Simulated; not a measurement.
Results of a calculation; reference values are marked as such.
Question: Coulomb parameter of the 5f shell of the curium ion Cm2+ in the model configuration [Rn] 5f7 6d1, as a second difference U = [E(n + 0.5) + E(n - 0.5) - 2 E(n)] / (0.5)^2 with all orbitals relaxed. "Bare": the charge of the atom changes with n. "Screened": the 6d shell takes up the change at fixed total charge, which measures U(5f,5f) + U(6d,6d) - 2 U(5f,6d). Code: a radial shooting solver on a logarithmic mesh with Libxc functionals. Model: scalar-relativistic Kohn-Sham, BLYP, spin-unpolarised, spherical densities, finite nucleus; Fermi nuclear charge, rms radius 5.8153 fm. Estimate both.

Answer: U(bare) = 13.312 eV, U(screened by 6d) = 2.628 eV, against the Slater integral F0(5f,5f) = 20.424 eV with frozen orbitals.

Timing: 5 timed runs behind this took 0.19 to 0.2 s of wall time each (median 0.2 s), on one thread (processor not recorded).
